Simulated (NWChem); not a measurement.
InH$_{3}$OF$_{2}$; SMILES of its parts O.[F][InH][F]

```xyz
7

In    -0.4485    -0.1689     0.0000
H     -1.7340    -1.2846     0.0000
F      0.2924     0.8434     1.5709
F      0.2924     0.8434    -1.5709
O      1.8311    -0.6851     0.0000
H      1.9003    -0.0696     0.7751
H      1.9003    -0.0696    -0.7751
```
Atoms are numbered in this order, from 1.

All runs use the structure optimised with PBE-D3(BJ)/def2-SVP. B3LYP is NWChem's, with the RPA form of VWN correlation. def2 effective core potentials on In; no spin-orbit coupling.

Symmetry labels are those of Cs in the frame above (b1 and b2, or b-type labels, depend on it).

Q: List the 4 lowest vertical singlet excitations from B3LYP/def2-SVP with def2 effective core potentials on In, TDA (NWChem).

A: 
```csv
state,energy (eV),oscillator strength,symmetry,leading excitation (squared amplitude)
S1,6.61,0.016,a",HOMO−1 → LUMO (0.90)
S2,6.66,0.049,a',HOMO → LUMO (0.73)
S3,6.67,0.000,a",HOMO−3 → LUMO (0.99)
S4,6.70,0.040,a',HOMO−2 → LUMO (0.77)
```
